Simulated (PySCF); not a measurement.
Point groups of optimised structures. Level of theory: PySCF 2.14.0, PBE0-D3(BJ)/def2-SVP geometry optimisation, gas phase. The symmetry is that of the one conformer found, every atom within 0.08 Å of its image; none is proved a minimum here. The geometries of the anions come from a basis without diffuse functions.

Question: `C#CC#CC#N`: symmetry, top, dipole?

Answer: C∞v; linear; symmetry number 1; dipole 4.53 D, along the axis.

Question: `Cl[Si](Cl)(O)Cl` (Si(OH)Cl3): symmetry, top, dipole?

Answer: Cs; asymmetric top; symmetry number 1; 2 operations, which sort the 6 atoms into 5 sets; dipole 1.80 D.

Question: Point group, rotor type and polarity of hydroxide (`[OH-]`)?

Answer: C∞v; linear; symmetry number 1; dipole about the centre of mass 0.93 D, along the axis.

Question: What symmetry has `[CH3:1][c:2]1[n:3][nH:4][c:5]([O:6][C:7]([F:8])([F:9])[F:10])[n:11]1` with N4–C5–O6–C7 -178°, H–C1–C2–N3 60° (nearest H)?

Answer: Cs; near-prolate asymmetric top; symmetry number 1; 2 operations, which sort the 15 atoms into 13 sets; dipole 1.76 D, in the ab plane, which is the mirror; A, B, C = 2723, 667.6, 593.4 MHz; heavy atoms equivalent by symmetry: F9/F10.

Question: Point group, rotor type and polarity of `C=C(Br)Br` (1,1-dibromoethene)?

Answer: C2v; near-prolate asymmetric top; symmetry number 2; 4 operations, which sort the 6 atoms into 4 sets; dipole 1.19 D, along b, the twofold axis.

Question: isocyanodiacetylene (`[C-]#[N+]C#CC#C`): symmetry, top, dipole?

Answer: C∞v; linear; symmetry number 1; dipole 3.27 D, along the axis.

Time and hardware: 6 timed runs behind this (PBE0-D3(BJ)/def2-SVP geometry optimisation; inputs of 2 to 15 atoms) needed 1.1 s to 7.3 min of wall time each (median 25 s), on one thread of Intel Xeon 6975P-C or Intel Xeon Platinum 8375C (where recorded). Some hosts were shared with other jobs, which can slow a run.
